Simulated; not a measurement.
**Abstraction of Br: BHBr2 + C2H5Mg → BHBr + C2H5BrMg**

Species: BHBr2 `BrBBr`, singlet; C2H5Mg `C[CH2][Mg]`, doublet; BHBr `[BH]Br`, doublet; C2H5BrMg `C[CH2][Mg][Br]`, singlet. A radical takes Br: the energy is the difference in strength between the B–Br bond broken and the Mg–Br bond made.

Shapes, held fixed at every level: PBE0-D4/def2-TZVP. Programs: an electronic-structure code. The zero-point and thermal change to 298 K, harmonic and unscaled (PBE0-D4/def2-TZVP), is -3.4 kJ/mol.

| level | kind | ΔH(298 K) (kJ/mol) | less CCSD(T)/def2-TZVPP |
| --- | --- | --- | --- |
| MP2/def2-SVP | perturbation theory | +14.2 | -4.6 |
| HF/def2-TZVPP | Hartree–Fock | -18.4 | -37.2 |
| B3LYP-D4/def2-TZVPP | global hybrid | +24.0 | +5.2 |
| BHLYP-D4/def2-TZVPP | global hybrid | +12.7 | -6.1 |
| r2SCAN0-D4/def2-TZVPP | global hybrid | +8.4 | -10.4 |
| CCSD/def2-TZVPP | coupled cluster or CI | +12.7 | -6.1 |
| CCSD(T)/def2-TZVPP | coupled cluster or CI | +18.8 | 0.0 |

The highest level, CCSD(T)/def2-TZVPP, gives ΔH(298 K) = +18.8 kJ/mol; the levels span -18.4 to +24.0. They disagree on the sign: 6 of 7 are positive. The column of differences is taken from that level and isn't an error. No measured value is set beside it here. Open shells run unrestricted. Relativity is left out for Br. Outer-core shells of Br, Mg are correlated, in sets that cover them unevenly.

Time and hardware: 24 timed runs behind this (inputs of 3 to 9 atoms) took 0.75 s to 1.7 min of wall time each (median 3.4 s), on 2 to 4 threads of Arm Neoverse V1 or Intel Xeon Platinum 8175M (where recorded). Some hosts were shared with other jobs. The program was a development build.
